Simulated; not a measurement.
Reaction (redistribution): `O[SiH2][GeH2][OH]` + `BOC(C)[SiH3]` → `C[SiH](O)[GeH2][OH]` + `BOC[SiH3]`

Computed with an electronic-structure code on PBE0-D4/def2-TZVP structures; ΔE is electronic, products minus reactants. CCSD(T)/CBS adds triple-zeta CCSD(T) − MP2 to the extrapolated MP2 energy (def2 sets, frozen cores). DFT in def2-TZVPP. B3LYP here is the variant with VWN-RPA as its local correlation; programs differ in this. For Ge outer-core shells are correlated without core-valence functions, which leaves a few kJ/mol of doubt a bond. Scalar relativity is left out up to krypton. One conformer a species, not always the lowest.

```
          level  ΔE (kJ/mol)
          B3LYP        -40.0
 MP2/def2-TZVPP        -38.7
CCSD/def2-TZVPP        -37.5
  HF/def2-QZVPP        -35.4
```

What does CCSD(T)/CBS give? (An estimate is asked.)

The program gave: -38.1 kJ/mol. The listed levels differ from it by -1.9, -0.6, 0.6, 2.7 kJ/mol.

Largest T1 diagnostic among the species: 0.014.

CCSD(T)/CBS has its own doubt, a few kJ/mol and more with outer-core shells, so smaller differences from it don't rank the levels.

Wall times of runs on species here: CCSD(T)/def2-TZVPP single point (4 runs), 7.5 s to 7.7 min each. They ran on 2 to 4 threads of various AMD EPYC and Arm Neoverse processors, plus one NVIDIA H100 GPU for one of the runs. Shared hosts and GPUs; development build.
